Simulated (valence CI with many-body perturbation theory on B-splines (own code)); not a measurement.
**Db III: electric-dipole lines**

Level of theory: configuration interaction combined with many-body perturbation theory (CI+MBPT): three valence electrons over a frozen Dirac-Fock core [Rn] 5f14, a basis of 9 s, 9 p, 10 d, 8 f, 5 g, 3 h, 1 i functions for each j, with the one-electron correlation potential Σ1, the two-electron term Σ2, the three-electron term Σ3, Breit, model QED; selected CI, second order for the rest, scaled by the run's own slope (own B-spline code, finite nucleus).

No measured levels were compared; by estimate terms of the open shell hold to 2 to 4 % of their energy, and close levels can change places; different configurations can be misplaced against each other by 1,000 to 8,000 cm⁻¹. Core correlation moves these levels by up to 11000 cm⁻¹, and in measured spectra 5 to 20 % of such shifts remained as error; rates that hang on mixing are uncertain with them.

Lines 101 to 150 of 207 in falling wavelength, among levels below 74232 cm⁻¹, chosen from the strongest by gf and those to the six lowest levels. Wavelengths and rates use the calculated energies, so an error of 2000 cm⁻¹ moves a line at 2017 Å by 4 % and its rate by three times that or more. Electric multipoles are in the length gauge, E1 and E2 with the static RPA response of the core. Weak lines are less certain than strong ones. Lines between different terms over intervals too small for the method are left out, as are lines whose strength nearly cancels. Where a level lies close to another of its J and parity, the split of strength between their lines is uncertain. The highest levels of a list are the least certain.

Levels are named by their leading jj configuration (3d3/2^4 stands for four electrons in 3d with j = 3/2), which in mixed levels can hold well under half, so a name can repeat and another be missing. Letters in brackets count levels of one name in rising energy.

```tsv
λ vac (Å)	Upper	Lower	A (s⁻¹)	log gf	Branch %
2017	(6d3/2^2 7p1/2) J=1/2	(6d3/2^2 7s) J=1/2	4.27e+08	-0.28	56.8
2013	(6d3/2 6d5/2 7p1/2) J=5/2 [c]	(6d3/2 6d5/2 7s) J=5/2 [b]	7.04e+07	-0.59	9.8
2006	(6d3/2^2 7p3/2) J=3/2	(6d3/2^2 6d5/2) J=5/2	2.22e+07	-1.27	1.5
2006	(6d3/2 7s 7p3/2) J=3/2 [a]	(6d3/2 6d5/2 7s) J=3/2	1.50e+08	-0.44	23.3
2002	(6d3/2 7s 7p1/2) J=1/2	(6d3/2^2 7s) J=3/2 [b]	4.14e+08	-0.30	92.8
1995	(6d3/2 7s 7p3/2) J=7/2	(6d3/2 6d5/2 7s) J=5/2 [b]	8.66e+06	-1.38	0.9
1983	(6d3/2 6d5/2 7p1/2) J=5/2 [c]	(6d3/2^2 6d5/2) J=3/2	5.42e+07	-0.72	7.5
1973	(7s^2 7p3/2) J=3/2	(6d3/2^2 6d5/2) J=5/2	8.53e+07	-0.70	8.7
1971	(6d3/2^2 7p3/2) J=3/2	(6d3/2 6d5/2 7s) J=5/2 [b]	1.15e+08	-0.57	7.6
1966	(6d5/2 7s 7p1/2) J=5/2	(6d3/2^2 7s) J=5/2	2.84e+04	-4.01	0.0
1964	(6d5/2 7s 7p1/2) J=5/2	(6d3/2^2 7s) J=3/2 [b]	2.43e+07	-1.07	11.2
1946	(6d3/2^2 7p3/2) J=5/2	(6d3/2 6d5/2 7s) J=7/2 [b]	2.50e+08	-0.07	15.6
1942	(6d3/2^2 7p3/2) J=3/2	(6d3/2^2 6d5/2) J=3/2	1.19e+08	-0.57	7.8
1941	(6d3/2 6d5/2 7p1/2) J=5/2 [c]	(6d3/2 6d5/2 7s) J=3/2	2.72e+07	-1.04	3.8
1940	(6d3/2 6d5/2 7p1/2) J=5/2 [c]	(6d3/2 6d5/2 7s) J=5/2 [a]	1.63e+08	-0.26	22.7
1938	(7s^2 7p3/2) J=3/2	(6d3/2 6d5/2 7s) J=5/2 [b]	1.10e+08	-0.61	11.2
1936	(6d3/2 6d5/2 7p1/2) J=7/2 [b]	(6d3/2 6d5/2 7s) J=9/2	5.64e+07	-0.60	15.3
1929	(6d3/2^2 7p1/2) J=3/2	(6d3/2^2 7s) J=5/2	5.63e+08	0.10	69.0
1927	(6d3/2^2 7p1/2) J=3/2	(6d3/2^2 7s) J=3/2 [b]	1.37e+08	-0.52	16.8
1923	(6d3/2 7s 7p3/2) J=7/2	(6d3/2 6d5/2 7s) J=5/2 [a]	3.47e+07	-0.81	3.6
1914	(6d3/2^2 7p3/2) J=3/2	(6d3/2 6d5/2 7s) J=1/2	2.22e+07	-1.31	1.5
1906	(6d3/2^2 7p3/2) J=1/2	(6d3/2^2 6d5/2) J=3/2	9.43e+07	-0.99	4.0
1904	(6d3/2 6d5/2 7p1/2) J=1/2	(6d3/2^2 7s) J=1/2	1.01e+07	-1.96	1.9
1896	(6d5/2 7s 7p1/2) J=7/2	(6d3/2^2 7s) J=5/2	1.29e+08	-0.26	56.7
1893	(6d3/2 7s 7p3/2) J=1/2	(6d3/2 6d5/2 7s) J=3/2	5.68e+08	-0.21	90.0
1889	(6d3/2 7s 7p3/2) J=3/2 [b]	(6d3/2^2 6d5/2) J=5/2	3.05e+07	-1.18	3.8
1884	(6d3/2^2 7p3/2) J=5/2	(6d3/2 6d5/2 7s) J=5/2 [b]	8.29e+07	-0.58	5.2
1879	(6d3/2^2 7p3/2) J=1/2	(6d3/2 6d5/2 7s) J=1/2	1.61e+08	-0.77	6.8
1878	(6d5/2 7s 7p1/2) J=3/2	(6d3/2^2 7s) J=5/2	3.12e+07	-1.18	9.9
1876	(6d5/2 7s 7p1/2) J=3/2	(6d3/2^2 7s) J=3/2 [b]	1.52e+07	-1.49	4.8
1870	(7s^2 7p3/2) J=3/2	(6d3/2 6d5/2 7s) J=5/2 [a]	2.36e+07	-1.31	2.4
1860	(6d3/2 6d5/2 7p1/2) J=3/2	(6d3/2^2 7s) J=1/2	3.28e+07	-1.17	6.6
1860	(6d3/2 6d5/2 7p1/2) J=5/2 [a]	(6d3/2^2 7s) J=5/2	3.77e+06	-1.93	1.1
1859	(6d3/2 7s 7p3/2) J=3/2 [a]	(6d3/2^3) J=3/2	2.28e+07	-1.33	3.5
1858	(6d3/2 6d5/2 7p1/2) J=5/2 [a]	(6d3/2^2 7s) J=3/2 [b]	7.43e+07	-0.64	21.6
1851	(6d3/2 7s 7p1/2) J=1/2	(6d3/2^2 7s) J=3/2 [a]	5.37e+06	-2.26	1.2
1849	(6d3/2 7s 7p3/2) J=7/2	(6d3/2 6d5/2 7s) J=9/2	5.55e+08	0.36	57.0
1835	(6d3/2 6d5/2 7p1/2) J=9/2	(6d3/2 6d5/2 7s) J=7/2 [a]	6.32e+07	-0.50	12.8
1831	(6d3/2 7s 7p3/2) J=3/2 [a]	(6d3/2^2 7s) J=1/2	7.04e+06	-1.85	1.1
1820	(6d3/2^2 7p3/2) J=5/2	(6d3/2 6d5/2 7s) J=5/2 [a]	3.50e+07	-0.98	2.2
1817	(6d5/2 7s 7p1/2) J=5/2	(6d3/2^2 7s) J=3/2 [a]	1.51e+04	-4.35	0.0
1814	(6d3/2 6d5/2 7p1/2) J=5/2 [b]	(6d3/2 6d5/2 7s) J=7/2 [a]	5.96e+08	0.25	61.0
1807	(6d3/2 6d5/2 7p1/2) J=7/2 [a]	(6d3/2^2 7s) J=5/2	8.31e+07	-0.49	17.9
1803	(6d3/2 6d5/2 7p1/2) J=5/2 [c]	(6d3/2^3) J=3/2	5.90e+07	-0.76	8.2
1797	(6d3/2 6d5/2 7p1/2) J=5/2 [b]	(6d5/2 7s^2) J=5/2	1.66e+07	-1.32	1.7
1796	(6d3/2 7s 7p3/2) J=3/2 [b]	(6d3/2 6d5/2 7s) J=3/2	1.18e+08	-0.64	14.9
1786	(6d3/2^2 7p1/2) J=3/2	(6d3/2^2 7s) J=3/2 [a]	2.23e+05	-3.37	0.0
1766	(6d3/2 7s 7p3/2) J=5/2	(6d3/2 6d5/2 7s) J=7/2 [a]	1.37e+08	-0.42	34.0
1762	(6d3/2 6d5/2 7p1/2) J=3/2	(6d5/2 7s^2) J=5/2	7.85e+07	-0.84	15.8
1761	(6d3/2 6d5/2 7p1/2) J=7/2 [b]	(6d3/2 6d5/2 7s) J=7/2 [a]	8.62e+06	-1.49	2.3
```

Run time: the run behind this needed 3.9 min on one thread of Intel Xeon at 2.3 GHz. The host was shared with other jobs.
